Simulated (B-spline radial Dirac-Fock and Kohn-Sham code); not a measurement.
ΔSCF core binding energies without Breit or QED terms, calculated with a B-spline atomic structure program.

A sound run for lawrencium as Lr⁴⁺, 1s2 2s2 2p6 3s2 3p6 3d10 4s2 4p6 4d10 4f14 5s2 5p6 5d10 5f13 6s2 6p6: The ground state converged in 11 iterations, with total energy -37703.96829 Ha, virial ratio 1.76047 and highest orbital energy -63.13 eV. ΔSCF binding energies: K (1s) 154113.7 eV, L3 (2p3/2) 22496.0 eV, M5 (3d5/2) 4941.4 eV.

A second run, with one unsound setting: The ground state converged in 12 iterations, with total energy -44744.45773 Ha, virial ratio 1.32418 and highest orbital energy -39.00 eV. ΔSCF binding energies: K (1s) 118998.4 eV, L3 (2p3/2) 29218.4 eV, M5 (3d5/2) 4422.2 eV.

```
iter   energy (Ha)        error
   1   -44076.63861270  3.17e+01
   2   -44303.97432265  8.11e+00
   3   -44728.49799414  2.37e+00
   4   -44743.35111725  9.94e-01
   5   -44744.01406282  2.19e-01
   6   -44744.25301428  1.01e-01
   7   -44744.45649440  1.73e-02
   8   -44744.45741174  5.16e-03
   9   -44744.45772610  5.07e-04
  12   -44744.45772952  8.57e-07
```

**Question.** Which fault fits the second run best?
A. speed of light below Z
B. too few quadrature points
C. tolerance below the noise
D. unbound anion

**Answer.** A. The input had c_factor = 0.4054: c_factor makes c so small that Zα exceeds 1, so any numbers that come out have no meaning.
